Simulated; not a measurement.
## Molecular dynamics of C2H8O3Si

input.yaml

```yaml
crystal:
  periodic: [false, false, false]
  atoms:
    - { symbol: Si, position_ang: [-0.155799, -0.18462, 0.68889] }
    - { symbol: H, position_ang: [0.011845, 0.143251, 2.124456] }
    - { symbol: O, position_ang: [1.348355, -0.093181, -0.09744] }
    - { symbol: C, position_ang: [1.863384, -0.919652, -1.172956] }
    - { symbol: H, position_ang: [1.467645, -1.938102, -1.112495] }
    - { symbol: H, position_ang: [1.600894, -0.482609, -2.143822] }
    - { symbol: H, position_ang: [2.950607, -0.937578, -1.072164] }
    - { symbol: O, position_ang: [-1.284822, 0.964328, 0.117448] }
    - { symbol: C, position_ang: [-1.555582, 1.340338, -1.255783] }
    - { symbol: H, position_ang: [-1.966335, 0.497684, -1.825564] }
    - { symbol: H, position_ang: [-2.290793, 2.146088, -1.227711] }
    - { symbol: H, position_ang: [-0.644233, 1.699147, -1.747873] }
    - { symbol: O, position_ang: [-0.690864, -1.786462, 0.385143] }
    - { symbol: H, position_ang: [-1.567103, -2.141032, 0.595272] }
basis:
  gaussian: { orbitals: "6-31G" }
hamiltonian:
  xc: b3lyp
md:
  timestep: 1.0
  n_steps: 150
  ensemble: nvt_nose_hoover
  temperature: 1500.0
  initial_velocities: maxwell_boltzmann
  seed: 924575
  nose_hoover: { tau: 50.0, chain_length: 3 }
  masses: [{ species: H, mass: 3.016 }]
```

Launched with:

```bash
$ dft run input.yaml --threads 1 --pin off --max-ram 2048MiB --backend cpu --events-out ev --progress --plain --runs-dir out
```

It starts from a relaxed structure.

Output, in part (one step line in 3, the closing report, with atoms numbered from 0):

```
md step     0: t =     0.00 fs  T =  1500.0 K  F+E_penalty+E_count = -16221.79635485 eV  E_kin = 2.326680 eV  conserved = -16219.46967486 eV  (27 SCF iters)
md step     3: t =     3.00 fs  T =  1215.1 K  F+E_penalty+E_count = -16221.34123226 eV  E_kin = 1.884711 eV  conserved = -16219.45682496 eV  (30 SCF iters)
md step     6: t =     6.00 fs  T =   950.1 K  F+E_penalty+E_count = -16220.93253976 eV  E_kin = 1.473714 eV  conserved = -16219.46150115 eV  (31 SCF iters)
md step     9: t =     9.00 fs  T =   699.4 K  F+E_penalty+E_count = -16220.53397650 eV  E_kin = 1.084849 eV  conserved = -16219.45695200 eV  (31 SCF iters)
md step    12: t =    12.00 fs  T =   713.0 K  F+E_penalty+E_count = -16220.54749148 eV  E_kin = 1.105885 eV  conserved = -16219.45778233 eV  (31 SCF iters)
md step    15: t =    15.00 fs  T =   916.4 K  F+E_penalty+E_count = -16220.85169671 eV  E_kin = 1.421414 eV  conserved = -16219.46148541 eV  (31 SCF iters)
md step    18: t =    18.00 fs  T =  1056.2 K  F+E_penalty+E_count = -16221.04889259 eV  E_kin = 1.638233 eV  conserved = -16219.46462401 eV  (31 SCF iters)
md step    21: t =    21.00 fs  T =   884.0 K  F+E_penalty+E_count = -16220.74986174 eV  E_kin = 1.371229 eV  conserved = -16219.45963085 eV  (31 SCF iters)
md step    24: t =    24.00 fs  T =   678.3 K  F+E_penalty+E_count = -16220.40238026 eV  E_kin = 1.052084 eV  conserved = -16219.45545170 eV  (30 SCF iters)
md step    27: t =    27.00 fs  T =   809.0 K  F+E_penalty+E_count = -16220.58163635 eV  E_kin = 1.254865 eV  conserved = -16219.46020715 eV  (32 SCF iters)
md step    30: t =    30.00 fs  T =   959.4 K  F+E_penalty+E_count = -16220.77138970 eV  E_kin = 1.488201 eV  conserved = -16219.45638707 eV  (31 SCF iters)
md step    33: t =    33.00 fs  T =  1246.2 K  F+E_penalty+E_count = -16221.17021903 eV  E_kin = 1.933022 eV  conserved = -16219.46415775 eV  (31 SCF iters)
md step    36: t =    36.00 fs  T =  1235.0 K  F+E_penalty+E_count = -16221.08476195 eV  E_kin = 1.915638 eV  conserved = -16219.46281207 eV  (29 SCF iters)
md step    39: t =    39.00 fs  T =   931.8 K  F+E_penalty+E_count = -16220.54873082 eV  E_kin = 1.445324 eV  conserved = -16219.45542369 eV  (30 SCF iters)
md step    42: t =    42.00 fs  T =   860.4 K  F+E_penalty+E_count = -16220.39126103 eV  E_kin = 1.334532 eV  conserved = -16219.45989601 eV  (30 SCF iters)
md step    45: t =    45.00 fs  T =   731.8 K  F+E_penalty+E_count = -16220.14100678 eV  E_kin = 1.135049 eV  conserved = -16219.45980319 eV  (31 SCF iters)
md step    48: t =    48.00 fs  T =   653.4 K  F+E_penalty+E_count = -16219.96957638 eV  E_kin = 1.013429 eV  conserved = -16219.45330111 eV  (31 SCF iters)
md step    51: t =    51.00 fs  T =   950.8 K  F+E_penalty+E_count = -16220.38410149 eV  E_kin = 1.474836 eV  conserved = -16219.46232046 eV  (30 SCF iters)
md step    54: t =    54.00 fs  T =  1026.8 K  F+E_penalty+E_count = -16220.42638791 eV  E_kin = 1.592691 eV  conserved = -16219.45702691 eV  (30 SCF iters)
md step    57: t =    57.00 fs  T =  1060.9 K  F+E_penalty+E_count = -16220.40927107 eV  E_kin = 1.645644 eV  conserved = -16219.45794153 eV  (31 SCF iters)
md step    60: t =    60.00 fs  T =  1023.2 K  F+E_penalty+E_count = -16220.28213306 eV  E_kin = 1.587147 eV  conserved = -16219.45847589 eV  (31 SCF iters)
md step    63: t =    63.00 fs  T =  1012.4 K  F+E_penalty+E_count = -16220.19900247 eV  E_kin = 1.570280 eV  conserved = -16219.45348578 eV  (31 SCF iters)
md step    66: t =    66.00 fs  T =  1244.6 K  F+E_penalty+E_count = -16220.49837660 eV  E_kin = 1.930519 eV  conserved = -16219.45826937 eV  (30 SCF iters)
md step    69: t =    69.00 fs  T =  1353.0 K  F+E_penalty+E_count = -16220.59939866 eV  E_kin = 2.098619 eV  conserved = -16219.45962790 eV  (31 SCF iters)
md step    72: t =    72.00 fs  T =  1310.2 K  F+E_penalty+E_count = -16220.46768717 eV  E_kin = 2.032229 eV  conserved = -16219.45626594 eV  (31 SCF iters)
md step    75: t =    75.00 fs  T =  1176.0 K  F+E_penalty+E_count = -16220.21149283 eV  E_kin = 1.824115 eV  conserved = -16219.46036714 eV  (31 SCF iters)
md step    78: t =    78.00 fs  T =   928.5 K  F+E_penalty+E_count = -16219.78071312 eV  E_kin = 1.440152 eV  conserved = -16219.45268868 eV  (30 SCF iters)
md step    81: t =    81.00 fs  T =   897.8 K  F+E_penalty+E_count = -16219.70390554 eV  E_kin = 1.392545 eV  conserved = -16219.45711342 eV  (32 SCF iters)
md step    84: t =    84.00 fs  T =   869.8 K  F+E_penalty+E_count = -16219.62261651 eV  E_kin = 1.349156 eV  conserved = -16219.45063708 eV  (30 SCF iters)
md step    87: t =    87.00 fs  T =  1185.6 K  F+E_penalty+E_count = -16220.08398561 eV  E_kin = 1.839039 eV  conserved = -16219.45834662 eV  (30 SCF iters)
md step    90: t =    90.00 fs  T =  1396.3 K  F+E_penalty+E_count = -16220.36345557 eV  E_kin = 2.165881 eV  conserved = -16219.45590821 eV  (30 SCF iters)
md step    93: t =    93.00 fs  T =  1548.5 K  F+E_penalty+E_count = -16220.55753879 eV  E_kin = 2.401925 eV  conserved = -16219.45984081 eV  (29 SCF iters)
md step    96: t =    96.00 fs  T =  1459.1 K  F+E_penalty+E_count = -16220.36982033 eV  E_kin = 2.263166 eV  conserved = -16219.45452331 eV  (27 SCF iters)
md step    99: t =    99.00 fs  T =  1385.6 K  F+E_penalty+E_count = -16220.21495646 eV  E_kin = 2.149166 eV  conserved = -16219.45016319 eV  (30 SCF iters)
md step   102: t =   102.00 fs  T =  1728.0 K  F+E_penalty+E_count = -16220.71521378 eV  E_kin = 2.680301 eV  conserved = -16219.45748336 eV  (27 SCF iters)
md step   105: t =   105.00 fs  T =  1820.8 K  F+E_penalty+E_count = -16220.82406484 eV  E_kin = 2.824349 eV  conserved = -16219.46212814 eV  (28 SCF iters)
md step   108: t =   108.00 fs  T =  1532.0 K  F+E_penalty+E_count = -16220.33346904 eV  E_kin = 2.376359 eV  conserved = -16219.45026144 eV  (32 SCF iters)
md step   111: t =   111.00 fs  T =  1484.1 K  F+E_penalty+E_count = -16220.24217327 eV  E_kin = 2.302068 eV  conserved = -16219.45940149 eV  (32 SCF iters)
md step   114: t =   114.00 fs  T =  1166.8 K  F+E_penalty+E_count = -16219.71891215 eV  E_kin = 1.809799 eV  conserved = -16219.45096902 eV  (30 SCF iters)
md step   117: t =   117.00 fs  T =  1069.3 K  F+E_penalty+E_count = -16219.54594019 eV  E_kin = 1.658550 eV  conserved = -16219.44931240 eV  (32 SCF iters)
md step   120: t =   120.00 fs  T =  1301.4 K  F+E_penalty+E_count = -16219.88861993 eV  E_kin = 2.018627 eV  conserved = -16219.45683713 eV  (32 SCF iters)
md step   123: t =   123.00 fs  T =  1493.0 K  F+E_penalty+E_count = -16220.15474317 eV  E_kin = 2.315785 eV  conserved = -16219.45648507 eV  (31 SCF iters)
md step   126: t =   126.00 fs  T =  1576.7 K  F+E_penalty+E_count = -16220.24693108 eV  E_kin = 2.445708 eV  conserved = -16219.45255113 eV  (32 SCF iters)
md step   129: t =   129.00 fs  T =  1671.3 K  F+E_penalty+E_count = -16220.36348135 eV  E_kin = 2.592379 eV  conserved = -16219.45603734 eV  (31 SCF iters)
md step   132: t =   132.00 fs  T =  1674.2 K  F+E_penalty+E_count = -16220.33457645 eV  E_kin = 2.596898 eV  conserved = -16219.45532211 eV  (30 SCF iters)
md step   135: t =   135.00 fs  T =  1511.8 K  F+E_penalty+E_count = -16220.05108652 eV  E_kin = 2.344941 eV  conserved = -16219.45266965 eV  (28 SCF iters)
md step   138: t =   138.00 fs  T =  1578.3 K  F+E_penalty+E_count = -16220.12766723 eV  E_kin = 2.448146 eV  conserved = -16219.45254114 eV  (31 SCF iters)
md step   141: t =   141.00 fs  T =  1713.4 K  F+E_penalty+E_count = -16220.31608212 eV  E_kin = 2.657697 eV  conserved = -16219.46012393 eV  (31 SCF iters)
md step   144: t =   144.00 fs  T =  1420.7 K  F+E_penalty+E_count = -16219.82381068 eV  E_kin = 2.203616 eV  conserved = -16219.44654615 eV  (32 SCF iters)
md step   147: t =   147.00 fs  T =  1539.7 K  F+E_penalty+E_count = -16219.99447771 eV  E_kin = 2.388221 eV  conserved = -16219.45574595 eV  (30 SCF iters)
md step   150: t =   150.00 fs  T =  1521.3 K  F+E_penalty+E_count = -16219.94176290 eV  E_kin = 2.359661 eV  conserved = -16219.45668769 eV  (30 SCF iters)
Total energy: -16219.94200495 eV, -596.0718744103 hartree
Atom 0 at    -0.075484    -0.285495     0.415365 Å, force     1.354093     0.412570    -1.860471 eV/Å
Atom 1 at     0.587202     0.884203     0.938324 Å, force     0.721191     0.278364     1.777095 eV/Å
Atom 2 at     0.953746    -0.291236    -1.072879 Å, force    -2.879692    -0.848871     1.816973 eV/Å
Atom 3 at     2.208101    -0.985855    -1.110875 Å, force     0.736321     3.865389    -0.819384 eV/Å
Atom 4 at     2.601692    -0.401629    -2.004529 Å, force     0.518245    -1.894758     0.527240 eV/Å
Atom 5 at     2.785562    -0.519089    -0.252854 Å, force     0.163378    -1.777623    -0.468078 eV/Å
Atom 6 at     1.990066    -2.033115    -1.219523 Å, force     1.055050    -0.633686     0.110224 eV/Å
Atom 7 at    -1.478022     0.328764    -0.162511 Å, force    -2.123209     1.386858    -1.173290 eV/Å
Atom 8 at    -1.573796     1.650752    -0.751106 Å, force    -0.942122    -0.265466     0.577449 eV/Å
Atom 9 at    -2.566306     2.014702    -0.459648 Å, force    -0.213655    -0.127744    -0.762838 eV/Å
Atom 10 at    -0.926285     2.369162    -0.247983 Å, force     0.781866     0.015893    -0.234268 eV/Å
Atom 11 at    -1.399071     1.565960    -1.828392 Å, force    -0.110219     0.438148     0.154388 eV/Å
Atom 12 at    -0.856199    -1.526362     1.294447 Å, force     2.761684     0.042965     1.148539 eV/Å
Atom 13 at    -1.563290    -1.884194     0.790631 Å, force    -1.822929    -0.892038    -0.793578 eV/Å
Dipole moment:     0.283094     0.057767    -0.100449 e Å
```

The run went to its last step. The conserved energy stayed within 1.8 meV per atom of its start (net change 0.93 meV per atom), so the integration is sound. A run of 0.15 ps of so small a system gives no equilibrium averages. Limits of this set-up: no polarisation functions.

The same pairs are bonded in the first frame and the last. Pairs count as bonded within 1.25 times the sum of covalent radii (0.12 Å more for H–H).

Last frame:

```xyz
14
Properties=species:S:1:pos:R:3
Si -0.075 -0.285 0.415
H 0.587 0.884 0.938
O 0.954 -0.291 -1.073
C 2.208 -0.986 -1.111
H 2.602 -0.402 -2.005
H 2.786 -0.519 -0.253
H 1.990 -2.033 -1.220
O -1.478 0.329 -0.163
C -1.574 1.651 -0.751
H -2.566 2.015 -0.460
H -0.926 2.369 -0.248
H -1.399 1.566 -1.828
O -0.856 -1.526 1.294
H -1.563 -1.884 0.791
```

The run took 9.7 min on 1 thread of Intel(R) Xeon(R) Platinum 8488C (Sapphire Rapids), on a shared host, peak memory 0.19 GiB.
